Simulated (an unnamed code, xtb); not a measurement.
One start, two levels: F3Ge (intended: SMILES [F][Ge]([F])[F]), every atom displaced at random, sigma 0.10 A.

```xyz
4

F      1.2950    -1.1882     0.2522
Ge     0.1227     0.6003     0.4160
F      0.1692     0.9394    -1.2798
F     -1.5869    -0.3515     0.6117
```
Charge 0, spin multiplicity 2.

With GFN2-xTB as run in xtb the first stationary point (minimum) lies 0.333 eV below the start; the intended bonds are there; point group C3v.

Q: What does B3LYP (VWN5)/def2-TZVP, unrestricted (unnamed code) give from the same start?

A: The same connectivity: the first stationary point (minimum) lies 1.76 eV below the start; the intended bonds are there; point group C3v.
Bonds (Å): F1–Ge2 1.735, Ge2–F3 1.735, Ge2–F4 1.735; angles (°): F1–Ge2–F3 106.5, F1–Ge2–F4 106.5, F3–Ge2–F4 106.5. GFN2-xTB: This xTB method has no spin polarisation; the multiplicity only sets the occupations.
B3LYP (VWN5): <S²> = 0.75. Bonds are judged by distance (1.2 times the sum of covalent radii, 1.32 for bridging hydrogen, 1.5 where pieces are held stiffly; atoms across a flat four-ring of two O, N, S or halogen bridges, and doubly bridged s-block atoms, are not joined).
